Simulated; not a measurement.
Values are calculated unless marked as measured or tabulated.
Zr2+, 38 electrons, occupied as [Ar] 3d10 4s1 4p6 4d3 (not the ground configuration).

Code: a radial shooting solver on a logarithmic mesh with Libxc functionals. Model: scalar-relativistic Kohn-Sham, r2SCAN, spin-polarised, spherical densities, finite nucleus; open shells are filled with parallel spins first (spin-orbit coupling, left out, can overturn this in heavy ions); meta-GGA in the generalised Kohn-Sham scheme; Fermi nuclear charge, rms radius 4.2694 fm.

Energy parts (Ry):
total: -7192.91435
kinetic: 7395.97314
electron-nucleus: -17269.62361
Hartree: 2908.52704
exchange-correlation: -227.79092

Orbitals (lengths in bohr, moments of r in powers of bohr; <r^-3> diverges for s and p1/2; r(90%) holds 90 % of the orbital's charge):
orbital  occ.  eigenvalue (Ry)  r(90%)  <r^-3>      <r^4>      <r>
1s up       1        -1314.580  0.0664       -  8.891e-06  0.03707
1s down     1        -1314.567  0.0664       -  8.892e-06  0.03707
2s up       1        -184.1916   0.251       -   0.001673   0.1625
2s down     1        -184.1520   0.251       -   0.001673   0.1625
2p up       3        -164.2272   0.231    2154   0.001204   0.1417
2p down     3        -164.1943   0.231    2155   0.001204   0.1417
3s up       1        -31.72279   0.676       -    0.08944   0.4572
3s down     1        -31.69294   0.676       -    0.08919   0.4572
3p up       3        -25.15136   0.698   347.5     0.1011   0.4612
3p down     3        -25.11646   0.697   347.1     0.1005   0.4611
3d up       5        -14.40427   0.726   45.00     0.1214   0.4522
3d down     5        -14.35383   0.725   45.02     0.1195   0.4516
4s up       1         -5.48605    1.76       -      4.127    1.209
4s down     0         -5.18587    1.76       -      4.142    1.208
4p up       3         -3.79677    2.00   45.70      6.773    1.349
4p down     3         -3.49504    2.00   46.09      6.823    1.348
4d up       3         -1.45774    2.92   3.326      31.09    1.879
4d down     0         -1.15470    3.05   3.263      37.72    1.925
5s up       0         -1.21743    4.43       -      165.3    3.074
5p up       0         -0.86135    5.36   6.180      351.8    3.703

The highest occupied level is 4d up at -19.834 eV. The configuration is held as typed, so some empty levels lie below it. The spin density at the nucleus is 98.17 e/bohr^3 (1s 0.90, 2s -0.32, 3s 1.13, 4s 96.46). The electron density at the nucleus is 7.595e+04 e/bohr^3 (large components only). Spin moment in Bohr magnetons: 4.

Time and hardware: the calculation behind this needed 0.2 s of wall time on one thread (processor not recorded).
